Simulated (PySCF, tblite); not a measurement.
Isomers of C5H10FPSi, one GFN2-xTB conformer each. Single-point energies are computed at PBE0/pcSseg-1 (PySCF, gas phase, no added dispersion term), electronic only.

Question: Rank them by PBE0/pcSseg-1 energy, lowest first (kcal/mol).
A. `[CH3:1][C@@H:2]1[CH:3]=[C:4]([F:5])[Si@@H:6]([PH2:7])[CH2:8]1` with C4–Si6–P7–H -166° and -73°, C1–C2–C3–C4 -103°, C3–C4–Si6–P7 -123°, C4–Si6–C8–C2 18°, C1–C2–C8–Si6 97°
B. `[CH3:1][P:2]1[CH2:3][CH2:4][C:5]([F:6])=[C:7]1[SiH3:8]` with C1–P2–C3–C4 82°, P2–C3–C4–C5 16°, C3–C4–C5–F6 169°, C1–P2–C7–C5 -91°
C. `[CH3:1][C:2]#[C:3][Si@H:4]([PH2:5])[CH2:6][CH2:7][F:8]` with C3–Si4–P5–H 55° and -38°, C3–Si4–C6–C7 -175°, Si4–C6–C7–F8 62°

Answer: A (0.0), B (0.9), C (20.1).

As drawn, the lowest has a C=C bond outside aromatic rings, which the highest lacks; the highest has a C≡C bond, which the lowest lacks. Neighbours under 2.5 kcal/mol apart (C[C@@H]1C=C(F)[Si@@H](P)C1 and CP1CCC(F)=C1[SiH3]) can change places with a better method, another conformer or zero-point energy. GFN2-xTB itself gives, in the same order: 9.9, 0.0, 34.1. GFN2-xTB puts CP1CCC(F)=C1[SiH3] lowest instead; measured from each level's own lowest isomer, the values differ by up to 14.0 kcal/mol (CC#C[Si@H](P)CCF: 34.1 against 20.1).

Which frontier levels, dipoles and rotational constants go with these structures?

| SMILES | HOMO (eV, PBE0/pcSseg-1) | LUMO (eV) | dipole (D) | A, B, C (MHz) |
| --- | --- | --- | --- | --- |
| C[C@@H]1C=C(F)[Si@@H](P)C1 | -7.17 | -0.16 | 2.10 | 2082, 990.4, 746.3 |
| CP1CCC(F)=C1[SiH3] | -6.59 | -0.27 | 1.93 | 1691, 1316, 864.9 |
| CC#C[Si@H](P)CCF | -7.19 | 0.00 | 3.33 | 1822, 673.2, 531.8 |

What happens when harmonic zero-point energies from GFN2-xTB frequencies are added?

```csv
SMILES,ZPE (kcal/mol),electronic (kcal/mol),with ZPE (kcal/mol)
C[C@@H]1C=C(F)[Si@@H](P)C1,83.4,0.0,0.8
CP1CCC(F)=C1[SiH3],81.7,0.9,0.0
CC#C[Si@H](P)CCF,81.2,20.1,18.7
```

The zero-point energies span 2.2 kcal/mol. CP1CCC(F)=C1[SiH3] becomes the lowest.

As an exercise, what shares would exp(−E/RT) give at 1000 K from these electronic energies alone (no entropy, no degeneracies)?

RT = 1.987 kcal/mol: C[C@@H]1C=C(F)[Si@@H](P)C1 61.6 %, CP1CCC(F)=C1[SiH3] 38.4 %, CC#C[Si@H](P)CCF under 0.1 %.

Wall-clock times with 18 atoms in the input: PBE0/pcSseg-1 NMR shielding in PySCF (3 runs), 33 to 48 s each. They ran on one thread of Arm Neoverse V1 or Arm Neoverse V2. Each time covers all that its run computed. The hosts were shared with other jobs.
